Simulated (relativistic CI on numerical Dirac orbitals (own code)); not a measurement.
Calculated levels, Lr27+

These numbers are calculated, not measured: Dirac-Coulomb-Breit CI, orbitals from a KLI potential per configuration, model QED (radiative potential, 1s self-energy scaled to tabulated hydrogen-like ionisation energies), unscaled Slater integrals (own radial code, finite nucleus).

Configuration list (outside the closed core [Kr] 4d10): 4f14.5s2.5p6.5d8, 4f14.5s2.5p6.5d7.5f, 4f14.5s2.5p5.5d9, 4f14.5s2.5p6.5d7.6s, 4f14.5s2.5p6.5d7.5g, 4f14.5s2.5p5.5d8.5f, 4f14.5s.5p6.5d9, 4f14.5s2.5p6.5d7.6p, 4f14.5s2.5p6.5d6.5f.6s, 4f14.5s2.5p5.5d8.5g, 4f14.5s2.5p6.5d6.6s.6p, 4f14.5s.5p6.5d8.5f, 4f14.5s2.5p6.5d7.6d, 4f14.5s2.5p5.5d8.6s, 4f14.5s2.5p6.5d7.6f, 4f14.5s2.5p6.5d7.7p, 4f14.5s2.5p5.5d8.6d, 4f13.5s2.5p6.5d9, 4f14.5p6.5d9.5f, 4f14.5s2.5p6.5d6.6s2, 4f14.5s2.5p6.5d5.5f.6s2, 4f14.5s2.5p6.5d5.5g.6s2, 4f14.5s2.5p5.5d6.5f.6s2, 4f14.5p6.5d10, 4f14.5p5.5d10.5f, 4f14.5p6.5d9.6s, 4f14.5p5.5d10.6s, 4f14.5p5.5d9.5f.6s. Double excitations out of closed p, d and f shells are left out; levels of such configurations are missing from the list, as are those of other unlisted configurations, and high levels can miss mixing partners. These lack a partner that the ground configuration has and come out too high: 4f14.5s2.5p5.5d8.5g, 4f14.5s2.5p5.5d8.6d.

The lowest level is 4f14.5s2.5p6.5d8 3F_4, with 85 % of that term; Hund's rules for 4f14.5s2.5p6.5d8 give 3F with J = 4, in agreement.

| No. | Configuration | Term | J | E (eV) | % | Next component (%) | Landé g | jj configuration (%) |
| --- | --- | --- | --- | --- | --- | --- | --- | --- |
| 1 | 4f14.5s2.5p6.5d8 | 3F | 4 | 0.000 | 85 | 14 1G | 1.212 | 5d5/2^4 (99) |
| 2 | 4f14.5s2.5p6.5d8 | 1D | 2 | 2.490 | 48 | 42 3P | 1.182 | 5d5/2^4 (99) |
| 3 | 4f14.5s2.5p6.5d8 | 3P | 0 | 8.622 | 52 | 47 1S |  | 5d5/2^4 (98) |
| 4 | 4f14.5s2.5p6.5d8 | 3F | 3 | 20.853 | 99 |  | 1.081 | 5d3/2^3 5d5/2^5 (99) |
| 5 | 4f14.5s2.5p6.5d8 | 3P | 2 | 23.436 | 50 | 31 3F | 1.147 | 5d3/2^3 5d5/2^5 (99) |
| 6 | 4f14.5s2.5p6.5d8 | 3P | 1 | 24.515 | 99 |  | 1.498 | 5d3/2^3 5d5/2^5 (99) |
| 7 | 4f14.5s2.5p6.5d8 | 1G | 4 | 24.979 | 85 | 14 3F | 1.032 | 5d3/2^3 5d5/2^5 (99) |
| 8 | 4f14.5s2.5p6.5d8 | 3F | 2 | 43.840 | 60 | 33 1D | 0.829 | 5d3/2^2 5d5/2^6 (99) |
| 9 | 4f14.5s2.5p6.5d8 | 1S | 0 | 51.148 | 52 | 47 3P |  | 5d3/2^2 5d5/2^6 (98) |
| 10 | 4f14.5s2.5p5.5d9 | 1D° | 2 | 157.032 | 40 | 29 3P° | 1.173 | 5p3/2^3 5d5/2^5 (76) |
| 11 | 4f14.5s2.5p5.5d9 | 3F° | 4 | 157.251 | 86 | 11 4f14.5s2.5p6.5d7.5f 3F° | 1.247 | 5p3/2^3 5d5/2^5 (86) |
| 12 | 4f14.5s2.5p5.5d9 | 3D° | 3 | 157.871 | 42 | 24 4f14.5s2.5p6.5d7.5f 3D° | 1.286 | 5p3/2^3 5d5/2^5 (53) |
| 13 | 4f14.5s2.5p6.5d7.5f | 3G° | 4 | 160.907 | 28 | 18 5G° | 1.128 | 5d5/2^3 5f5/2 (93) |
| 14 | 4f14.5s2.5p6.5d7.5f | 5G° | 5 | 161.280 | 34 | 22 3G° | 1.191 | 5d5/2^3 5f5/2 (87) |
| 15 | 4f14.5s2.5p6.5d7.5f | 3P° | 2 | 162.481 | 26 | 25 5P° | 1.583 | 5d5/2^3 5f5/2 (92) |
| 16 | 4f14.5s2.5p6.5d7.5f | 5G° | 6 | 162.939 | 28 | 24 5H° | 1.178 | 5d5/2^3 5f5/2 (79) |
| 17 | 4f14.5s2.5p6.5d7.5f | 3D° | 1 | 162.972 | 39 | 14 4f14.5s2.5p5.5d9 1P° | 0.884 | 5d5/2^3 5f5/2 (69) |
| 18 | 4f14.5s2.5p6.5d7.5f | 3F° | 2 | 163.628 | 45 | 21 3D° | 0.899 | 5d5/2^3 5f5/2 (87) |
| 19 | 4f14.5s2.5p6.5d7.5f | 3I° | 7 | 163.730 | 30 | 20 5I° | 1.109 | 5d5/2^3 5f5/2 (93) |
| 20 | 4f14.5s2.5p6.5d7.5f | 3F° | 3 | 164.023 | 24 | 14 5F° | 1.143 | 5d5/2^3 5f5/2 (59) |
| 21 | 4f14.5s2.5p6.5d7.5f | 3G° | 4 | 164.934 | 30 | 20 1G° | 1.069 | 5d5/2^3 5f5/2 (90) |
| 22 | 4f14.5s2.5p6.5d7.5f | 3F° | 3 | 165.707 | 35 | 23 3G° | 1.055 | 5d5/2^3 5f5/2 (87) |
| 23 | 4f14.5s2.5p6.5d7.5f | 3H° | 6 | 166.681 | 43 | 22 5G° | 1.138 | 5d5/2^3 5f7/2 (79) |
| 24 | 4f14.5s2.5p6.5d7.5f | 5I° | 8 | 166.944 | 57 | 37 3K° | 1.186 | 5d5/2^3 5f7/2 (99) |
| 25 | 4f14.5s2.5p6.5d7.5f | 3P° | 0 | 167.256 | 56 | 37 5D° |  | 5d5/2^3 5f5/2 (97) |
| 26 | 4f14.5s2.5p6.5d7.5f | 3D° | 1 | 167.902 | 33 | 19 4f14.5s2.5p5.5d9 1P° | 0.870 | 5d5/2^3 5f5/2 (46) |
| 27 | 4f14.5s2.5p6.5d7.5f | 5H° | 7 | 168.341 | 41 | 40 3I° | 1.170 | 5d5/2^3 5f7/2 (92) |
| 28 | 4f14.5s2.5p6.5d7.5f | 3D° | 2 | 168.441 | 36 | 22 1D° | 1.135 | 5d5/2^3 5f7/2 (92) |
| 29 | 4f14.5s2.5p6.5d7.5f | 3G° | 5 | 168.556 | 31 | 16 5G° | 1.146 | 5d5/2^3 5f7/2 (49) |
| 30 | 4f14.5s2.5p6.5d7.5f | 3F° | 3 | 168.901 | 33 | 14 1F° | 1.088 | 5d5/2^3 5f5/2 (87) |

Energies count from the lowest computed level; ° marks odd parity. Filled j subshells are mostly left out of the jj labels.

The mean weight of the leading LS term, summed over parents, in these 30 levels is 48 %, and that of the leading jj configuration (from the same eigenvectors) 86 %, so jj coupling describes them better and the LS labels are nominal.

At this charge energies of transitions that change n are usually good to better than 1 %, and those within a shell (Δn = 0) to a few per cent. Terms inside the open d or f shell come out 10 to 20 % too wide with unscaled integrals.

LS names give the leading component of a level, which can be under half, so a name can repeat, a term be missing and a line seem to break the LS rules.

Time and hardware: the calculation behind this took 10 s on one thread of Arm Neoverse V1. The host was shared, so the time is rough.
